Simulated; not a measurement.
Values are calculated unless marked as measured or tabulated.
Sg-, 107 electrons, occupied as [Rn] 5f14 6d5 7s2.

Level of theory: scalar-relativistic Kohn-Sham, PBEsol, spin-unpolarised, spherical densities, finite nucleus; Fermi nuclear charge, rms radius 5.97 fm (estimated from 0.836 A^(1/3) + 0.57 fm); hard spherical wall at 8 bohr (a radial shooting solver on a logarithmic mesh with Libxc functionals).

Energy parts (eV):
part                       energy
total                 -1100572.42
kinetic                1394040.87
electron-nucleus      -2878280.06
Hartree                 400141.27
exchange-correlation    -16474.50

Orbitals (lengths in bohr, moments of r in powers of bohr):
| orbital | occ. | eigenvalue (eV) | <r> | <1/r> |
|---|---|---|---|---|
| 1s | 2 | -165641.4 | 0.01087 | 163.1 |
| 2s | 2 | -32826.78 | 0.04560 | 38.55 |
| 2p | 6 | -25591.16 | 0.04466 | 29.09 |
| 3s | 2 | -8647.480 | 0.1184 | 13.93 |
| 3p | 6 | -6699.112 | 0.1263 | 11.35 |
| 3d | 10 | -5371.582 | 0.1159 | 10.31 |
| 4s | 2 | -2379.153 | 0.2531 | 6.107 |
| 4p | 6 | -1746.911 | 0.2797 | 5.114 |
| 4d | 10 | -1241.138 | 0.2887 | 4.596 |
| 4f | 14 | -749.9178 | 0.2762 | 4.250 |
| 5s | 2 | -570.7923 | 0.5058 | 2.866 |
| 5p | 6 | -363.9007 | 0.5793 | 2.390 |
| 5d | 10 | -185.1695 | 0.6616 | 2.023 |
| 5f | 14 | -21.7177 | 0.8633 | 1.520 |
| 6s | 2 | -82.6292 | 1.081 | 1.244 |
| 6p | 6 | -32.4547 | 1.374 | 0.9474 |
| 6d | 5 | 3.4791 | 2.576 | 0.5152 |
| 6f | 0 | 11.6935 | 5.207 | 0.2054 |
| 7s | 2 | -0.2176 | 3.166 | 0.3954 |
| 7p | 0 | 4.9102 | 4.363 | 0.2691 |
| 7d | 0 | 10.1315 | 4.848 | 0.2874 |

The highest occupied level is 6d at 3.479 eV. The density falls to 0.001 e/bohr^3 at r = 5.26 bohr. Summed over all electrons, <r^2> = 101.8 bohr^2, which gives a Langevin (diamagnetic) susceptibility term of -80.7 x 10^-6 cm^3/mol. The pressure on the wall is 0.661 GPa. The electron density at the nucleus is 2.338e+07 e/bohr^3 (large components only).

Timing: the run behind this took 0.26 s of wall time on one thread (processor not recorded).
